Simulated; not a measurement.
Reaction (formal loss of a carbene): `C[CH](C)[Zn][F]` → `C[CH2][Zn][F]` + `[CH2]` (triplet)

Calculated with an electronic-structure code (gas phase, PBE0-D4/def2-TZVP geometries, no zero-point term in ΔE). CCSD(T)/CBS is the MP2 limit (def2-TZVPP, def2-QZVPP) plus CCSD(T) − MP2 in def2-TZVPP, frozen cores. This one scheme is used for every species. Functionals use def2-TZVPP. B3LYP here is the variant with VWN-RPA as its local correlation; programs differ in this. HSE06 is defined as in plane-wave codes. Triplets are unrestricted, without spin–orbit coupling. Scalar relativity is left out up to krypton. One conformer a species, not always the lowest.

```csv
level,ΔE (eV),difference from CCSD(T)/CBS
LDA (SPW92),5.21,0.78
PBE-D4,4.50,0.07
revPBE-D4,4.38,-0.05
BLYP-D4,4.36,-0.07
r2SCAN-D4,4.20,-0.23
B97M-V,4.43,0.00
PBE0-D4,4.40,-0.03
B3LYP-D4,4.35,-0.08
r2SCANh-D4,4.18,-0.25
r2SCAN0-D4,4.15,-0.28
HSE06-D4,4.40,-0.03
BHLYP-D4,4.22,-0.21
CAM-B3LYP-D4,4.38,-0.05
ωB97X-V,4.53,0.10
ωB97M-V,4.45,0.02
B2PLYP,4.32,-0.11
PBE-QIDH,4.39,-0.04
PBE,4.43,0.00
revPBE,4.15,-0.28
PBE0,4.34,-0.09
B3LYP,4.23,-0.20
r2SCANh,4.15,-0.28
r2SCAN0,4.12,-0.31
HSE06,4.34,-0.09
BHLYP,4.13,-0.30
CAM-B3LYP,4.32,-0.11
LC-ωPBE,4.28,-0.15
RPA@PBE/def2-TZVPP,4.27,-0.16
HF/def2-SVP,2.95,-1.48
MP2/def2-SVP,4.40,-0.03
CCSD/def2-SVP,4.20,-0.23
CCSD(T)/def2-SVP,4.30,-0.13
HF/def2-TZVPP,2.85,-1.58
MP2/def2-TZVPP,4.46,0.03
CCSD/def2-TZVPP,4.20,-0.23
HF/def2-QZVPP,2.85,-1.58
MP2/def2-QZVPP,4.53,0.10
HF/CBS(def2),2.85,-1.58
MP2/CBS(def2),4.58,0.15
CCSD/CBS(def2),4.31,-0.12
CCSD(T)/CBS,4.43,0
```

Largest T1 diagnostic among the species: 0.015.

At CCSD(T), def2-SVP lies −0.13 eV from the extrapolated value and def2-TZVPP −0.11 eV. In def2-TZVPP, CCSD(T) changes the Hartree–Fock value by +1.47 eV (the triples alone add +0.13 eV) and MP2 by +1.62 eV. From PBE to PBE0 (25 % exact exchange), in def2-TZVPP and without D4, ΔE moves by −0.09 eV.

Wall-clock times of runs on species here (3 to 12 atoms): CCSD(T)/def2-SVP single point, 0.46 s on 2 threads; PBE-D4/def2-TZVPP single point (3 runs), 0.5 to 4.8 s each on 2 to 8 threads; PBE0-D4/def2-TZVPP single point (3 runs), 0.5 to 6 s each on 2 to 8 threads; r2SCAN0-D4/def2-TZVPP single point (3 runs), 0.81 to 8.5 s each on 2 to 8 threads; wB97X-V/def2-TZVPP single point (3 runs), 0.96 to 12 s each on 2 to 8 threads; PBE0-D4/def2-TZVP vibrational analysis (3 runs), 1.9 s to 2.6 min each on 2 to 8 threads. They ran on AMD EPYC 7R13 or Arm Neoverse V1. The hosts were shared with other jobs. The program was a development build.
